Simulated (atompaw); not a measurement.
## Cutoff test, nickel, PAW (atompaw)

atompaw 4.2.0.5 input, output lines left out:

```
Ni 28
LDA-PW scalarrelativistic loggrid 1500 logderivrange -9 5 351
4 4 3 0 0 0
4 0 0
4 1 0
3 2 8
0 0 0
c
c
c
v
c
v
v
v
2
1.70 1.50 1.65 1.15
y
-0.25
n
n
y
0.2
n
custom rrkj vanderbiltortho gaussian
bessel
1.70
1.70
1.00
1.70
1.70
1.70
```

The pseudo-atom Hamiltonian at the reference potential is diagonalised in spherical Bessel functions j_l(qr) that vanish at 20 bohr, with q² up to the cutoff. All-electron valence levels (Ry): 4s -1.6049, 3p -6.6924, 4p -1.1063, 3d -2.1102.

How do the lowest levels (Ry) of each channel move with the cutoff, and are there ghosts?

```json
{"cutoff (Ry)": "8", "s #1": "-1.5997", "s #2": "-0.5745", "p #1": "-1.1008", "p #2": "-0.4353", "d #1": "-0.5975", "f #1": "-0.2666", "f #2": "-0.1504", "Σ f·Δε (mRy)": "45651.6"}
{"cutoff (Ry)": "12", "s #1": "-1.6039", "s #2": "-0.8628", "p #1": "-1.1058", "p #2": "-0.4366", "d #1": "-0.7081", "f #1": "-0.2666", "f #2": "-0.1505", "Σ f·Δε (mRy)": "44736.8"}
{"cutoff (Ry)": "21", "s #1": "-1.6428", "s #2": "-1.6046", "p #1": "-2.1128", "p #2": "-1.1060", "d #1": "-1.9750", "f #1": "-0.2667", "f #2": "-0.1506", "Σ f·Δε (mRy)": "28559.5"}
{"cutoff (Ry)": "30", "s #1": "-1.6566", "s #2": "-1.6048", "p #1": "-5.4965", "p #2": "-1.1062", "d #1": "-2.1011", "f #1": "-0.2667", "f #2": "-0.1506", "Σ f·Δε (mRy)": "7248.8"}
{"cutoff (Ry)": "40", "s #1": "-1.6801", "s #2": "-1.6049", "p #1": "-6.3084", "p #2": "-1.1063", "d #1": "-2.1096", "f #1": "-0.2667", "f #2": "-0.1506", "Σ f·Δε (mRy)": "2309.2"}
{"cutoff (Ry)": "50", "s #1": "-1.6842", "s #2": "-1.6049", "p #1": "-6.5850", "p #2": "-1.1063", "d #1": "-2.1098", "f #1": "-0.2667", "f #2": "-0.1506", "Σ f·Δε (mRy)": "647.9"}
{"cutoff (Ry)": "70", "s #1": "-1.6878", "s #2": "-1.6049", "p #1": "-6.6854", "p #2": "-1.1063", "d #1": "-2.1101", "f #1": "-0.2667", "f #2": "-0.1506", "Σ f·Δε (mRy)": "43.0"}
{"cutoff (Ry)": "90", "s #1": "-1.6884", "s #2": "-1.6049", "p #1": "-6.6914", "p #2": "-1.1063", "d #1": "-2.1102", "f #1": "-0.2667", "f #2": "-0.1506", "Σ f·Δε (mRy)": "6.9"}
{"cutoff (Ry)": "110", "s #1": "-1.6892", "s #2": "-1.6049", "p #1": "-6.6916", "p #2": "-1.1063", "d #1": "-2.1102", "f #1": "-0.2667", "f #2": "-0.1506", "Σ f·Δε (mRy)": "5.3"}
{"cutoff (Ry)": "160", "s #1": "-1.6895", "s #2": "-1.6049", "p #1": "-6.6924", "p #2": "-1.1063", "d #1": "-2.1102", "f #1": "-0.2667", "f #2": "-0.1506", "Σ f·Δε (mRy)": "0.7"}
{"cutoff (Ry)": "200", "s #1": "-1.6897", "s #2": "-1.6049", "p #1": "-6.6924", "p #2": "-1.1063", "d #1": "-2.1102", "f #1": "-0.2667", "f #2": "-0.1506", "Σ f·Δε (mRy)": "0.4"}
{"cutoff (Ry)": "400", "s #1": "-1.6898", "s #2": "-1.6049", "p #1": "-6.6925", "p #2": "-1.1063", "d #1": "-2.1102", "f #1": "-0.2667", "f #2": "-0.1506", "Σ f·Δε (mRy)": "0.0"}
```

Result: ghost state, extra bound levels that the all-electron valence spectrum of the same l lacks: s at -23.0 eV (a true bound ghost makes a file unfit for plane-wave use); 10 mRy is reached at 90 Ry and 1 mRy at 160 Ry.

The atompaw run behind this took 2.2 s of wall time on one thread (processor not recorded).
